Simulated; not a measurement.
Results of a calculation; reference values are marked as such.
Ra, 88 electrons, occupied as [Hg] 6p5.5 7s2 7p0.5 (fractional occupations, a model configuration).

Code: a radial shooting solver on a logarithmic mesh with Libxc functionals. Model: Dirac Kohn-Sham, BLYP, spin-unpolarised, spherical densities, finite nucleus; open shells fill j = l - 1/2 first; Fermi nuclear charge, rms radius 5.7211 fm.

Energy parts (hartree):
| part | energy |
|---|---|
| total | -25039.6665 |
| kinetic | 29962.3385 |
| electron-nucleus | -64001.9054 |
| Hartree | 9442.5274 |
| exchange-correlation | -442.6271 |

Orbitals (lengths in bohr, moments of r in powers of bohr; r(max) is where P^2 peaks):
orbital	occ.	eigenvalue (hartree)	<r>	r(max)
1s1/2	2	-3818.666	0.01457	0.008784
2s1/2	2	-701.1981	0.06046	0.05190
2p1/2	2	-675.6943	0.04921	0.03743
2p3/2	4	-562.6626	0.05889	0.04585
3s1/2	2	-173.9543	0.1572	0.1462
3p1/2	2	-162.2567	0.1480	0.1356
3p3/2	4	-136.5293	0.1655	0.1525
3d3/2	4	-117.4981	0.1431	0.1177
3d5/2	6	-112.1618	0.1484	0.1222
4s1/2	2	-42.71317	0.3438	0.3265
4p1/2	2	-37.49613	0.3429	0.3229
4p3/2	4	-30.94570	0.3786	0.3561
4d3/2	4	-22.49496	0.3779	0.3450
4d5/2	6	-21.27809	0.3889	0.3547
4f5/2	6	-10.21514	0.3850	0.3058
4f7/2	8	-9.91261	0.3907	0.3102
5s1/2	2	-8.93837	0.7324	0.6898
5p1/2	2	-6.99430	0.7679	0.7139
5p3/2	4	-5.55525	0.8494	0.7867
5d3/2	4	-2.72758	0.9789	0.8679
5d5/2	6	-2.52334	1.010	0.8932
6s1/2	2	-1.34634	1.669	1.517
6p1/2	2	-0.82673	1.898	1.680
6p3/2	3.5	-0.61335	2.148	1.884
7s1/2	2	-0.14129	4.497	3.895
7p1/2	0.5	-0.05839	5.936	4.960
7p3/2	0	-0.04160	6.838	5.686

The highest occupied level is 7p1/2 at -1.589 eV. The density falls to 0.001 e/bohr^3 at r = 5.69 bohr.

Time and hardware: the run behind this took 0.3 s on one thread (processor not recorded).
